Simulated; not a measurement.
Computed with an electronic-structure code on PBE0-D4/def2-TZVP structures; ΔE is electronic, products minus reactants. CBS: MP2 limit from def2 TZ/QZ plus the TZ coupled-cluster correction, frozen cores. Functionals use def2-TZVPP. B3LYP here is the variant with VWN-RPA as its local correlation; programs differ in this. For Ga outer-core shells are correlated without core-valence functions, which leaves a few kJ/mol of doubt a bond. Scalar relativity is left out up to krypton. Each species was taken in one conformer, which may not be the lowest. Close contacts that the SMILES don't draw, and that count in the energies: S···Ga 2.84 Å in `[CH3][GaH][SiH2]S`.

Reaction (cleavage of the Si–Ga bond): `[CH3][GaH][SiH2]S` + `O[SiH](F)F` → `F[SiH](F)O[SiH2]S` + `[CH3][GaH2]`

Task: Is it downhill or uphill in electronic energy at CCSD(T)/CBS, and by how much? (Best estimate.)

Result: Computed: Downhill: ΔE = -95.2 kJ/mol.

Task: What do these levels give: PBE-D4, B3LYP-D4, PBE, r2SCAN, B3LYP, HF/def2-TZVPP, MP2/def2-TZVPP, CCSD(T)/def2-TZVPP, MP2/def2-QZVPP, SCS-MP2/def2-QZVPP, HF/CBS(def2), CCSD/CBS(def2)? (Estimate.)

Result: Computed: PBE-D4 -67.0, B3LYP-D4 -98.9, PBE -69.1, r2SCAN -88.0, B3LYP -102.6, HF/def2-TZVPP -144.2, MP2/def2-TZVPP -98.2, CCSD(T)/def2-TZVPP -95.7, MP2/def2-QZVPP -99.5, SCS-MP2/def2-QZVPP -109.3, HF/CBS(def2) -149.5, CCSD/CBS(def2) -103.1 kJ/mol.

Largest T1 diagnostic among the species: 0.013.

From PBE to PBE0 (25 % exact exchange), in def2-TZVPP and without D4, ΔE moves by −12.6 kJ/mol. In def2-TZVPP, CCSD(T) changes the Hartree–Fock value by +48.5 kJ/mol (the triples alone add +7.9 kJ/mol) and MP2 changes it by +46.0 kJ/mol.

Wall times of runs on species here (6 to 11 atoms): PBE-D4/def2-TZVPP single point (4 runs), 1.6 to 3.5 s each; B3LYP-D4/def2-TZVPP single point (4 runs), 2.2 to 7.5 s each; PBE0-D4/def2-TZVP relaxation (4 runs), 9.5 to 65 s each; CCSD(T)/def2-TZVPP single point (4 runs), 17 s to 6.5 min each. They ran on 2 to 4 threads of Arm Neoverse V1 or Arm Neoverse V2 (where recorded). Some hosts were shared, so the times are rough. The program was a development build.
